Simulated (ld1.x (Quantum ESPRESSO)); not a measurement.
# americium, TM: configuration errors across variants

* Element: americium (Am)
* Generator: ld1.x (Quantum ESPRESSO) 7.5
* Type: norm-conserving Troullier–Martins (Kleinman–Bylander form)
* Functional: LDA (PZ)
* Relativity: scalar-relativistic
* Frozen core: [Rn] 5f6
* Valence charge: 3
* Reference configuration: 6d1 7s1.75 7p0.25
* Partial waves: 7s (bound): rc 3.40 bohr; 7p (bound): rc 4.20 bohr; 6d (bound): rc 3.20 bohr; 6f channel at 0.45 Ry: rc 3.80 bohr
* Local potential: all-electron potential smoothed inside 3.80 bohr (lloc = -1)
* Core correction: a·sin(br)/r model core inside 2.85 bohr

All-electron excitation energies from the reference (eV): (1) 6d1 7s2 7p0 -0.866; (2) 6d1 7s1 7p0 6.408; (3) 6d1 7s0 7p0 19.361; (4) 6d0 7s2 7p1 0.666; (5) 6d0 7s2 7p0 4.620; (6) 6d1 7s1 7p1 2.698; (7) 6d2 7s0 7p0 8.427.

Tests that are not counted but printed errors over 1 eV. “local potential all-electron potential smoothed inside 3.25 bohr (lloc = -1)”: 6d0 7s2 7p0 (solver errors, printed error -12.8 eV).

3 further variants failed, have other tests or another functional or relativity, and are left out.

Errors AE − PS in meV (a dash: test not solved or not reliable):

| change | (1) | (2) | (3) | (4) | (5) | (6) | (7) | bound ghosts |
| --- | --- | --- | --- | --- | --- | --- | --- | --- |
| base | -0.1 | -13 | -101 | -40 | -39 | -7.0 | -24 | none |
| local potential all-electron potential smoothed inside 4.60 bohr (lloc = -1) | -0.4 | -19 | -126 | -52 | -58 | -9.1 | -25 | none |
| local potential all-electron potential smoothed inside 3.25 bohr (lloc = -1) | +0.4 | +2.5 | -98 | +53 | – | -2.8 | -24 | none |
| wave 7s (bound): rc 3.40 bohr becomes 7s (bound): rc 4.50 bohr | -0.6 | -14 | -161 | -8.6 | +14 | -13 | -0.7 | none |
| all radii but the core radius scaled by about 1.04 (s 3.54, p 4.38, d 3.34, f 3.96 bohr); local potential all-electron potential smoothed inside 3.96 bohr (lloc = -1) | -0.2 | -13 | -104 | -40 | -37 | -7.5 | -22 | none |

(1) Give the same row for: wave 7p (bound): rc 4.20 bohr becomes 7p (bound): rc 3.32 bohr.

Answers

(1) +0.1, -13, -104, -21, -42, -3.8, -22; bound ghosts: none.

Timing: 6 timed runs behind this took 3.6 to 5 s of wall time each (median 3.7 s), on one thread (processor not recorded).
